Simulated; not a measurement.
All-electron atom: Rg I in [Rn] 5f14 6d9 7s1 7p1 (a chosen configuration; the ground configuration is not known). Method: scalar-relativistic Kohn-Sham, r2SCAN, spin-polarised, spherical densities, finite nucleus; open shells are filled with parallel spins first (spin-orbit coupling, left out, can overturn this in heavy ions); meta-GGA in the generalised Kohn-Sham scheme; Fermi nuclear charge, rms radius 6.05 fm (estimated from 0.836 A^(1/3) + 0.57 fm); computed with a radial shooting solver on a logarithmic mesh with Libxc functionals.

Normalised radial functions P(r) = r R(r), r in bohr:

r	6d up	6d down
0.001675	0.0001	0.0001
0.002325	0.0002	0.0002
0.003227	0.0005	0.0005
0.00448	0.0012	0.0012
0.006219	0.0028	0.0028
0.008633	0.0062	0.0064
0.01198	0.0136	0.0140
0.01677	0.0292	0.0299
0.02328	0.0576	0.0591
0.03232	0.1038	0.1064
0.04486	0.1629	0.1670
0.06227	0.2048	0.2100
0.08645	0.1673	0.1715
0.12	-0.0004	-0.0004
0.1666	-0.2215	-0.2270
0.2313	-0.2498	-0.2559
0.321	0.0602	0.0619
0.4457	0.3932	0.4030
0.6186	0.2476	0.2527
0.8588	-0.3223	-0.3322
1.192	-0.7745	-0.7919
1.655	-0.8078	-0.8134
2.297	-0.5614	-0.5505
3.189	-0.2827	-0.2686
4.427	-0.1007	-0.0933
6.146	-0.0235	-0.0210
8.532	-0.0030	-0.0026
11.84	-0.0002	-0.0002

6d up: eigenvalue -10.460 eV, 3 radial nodes at r = 0.120, 0.306, 0.723 bohr, <r> = 1.80 bohr, 90 % of the charge inside 2.74 bohr. 6d down: eigenvalue -9.071 eV, 3 radial nodes at r = 0.120, 0.306, 0.722 bohr, <r> = 1.76 bohr, 90 % of the charge inside 2.68 bohr.

Time and hardware: the calculation behind this took 0.36 s on one thread (processor not recorded).
